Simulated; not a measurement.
CH5BN, SMILES `B[N+]C` (charge 1, multiplicity 3).

Cartesian coordinates (Å):
SMILES: [N+](B)C
```xyz
8

B     -1.5148     0.4126    -0.0174
N     -0.1016     0.1148    -0.0872
C      1.1527    -0.3132    -0.3949
H     -1.8969     1.0867     0.8809
H     -2.1939    -0.0488    -0.8809
H      1.8212     0.5626    -0.5290
H      1.5748    -0.8769     0.4626
H      1.1586    -0.9378    -1.3021
```
Charge +1, spin multiplicity 3.

**Question.** Give the CASSCF energy and the corrected energy for frozen-core fic-MRCISD+Q@CASSCF(2e,2o)/cc-pVTZ // B3LYP-D3(BJ)/def2-TZVP.

**Answer.** 
The CASSCF energy comes out as -119.6043 Ha, the same as the ROHF energy: a triplet in (2e,2o) is a single configuration, with natural occupations fixed at 1.00, 1.00. The corrected energy is -120.0639 Ha and the weight of the reference comes out as 0.887.
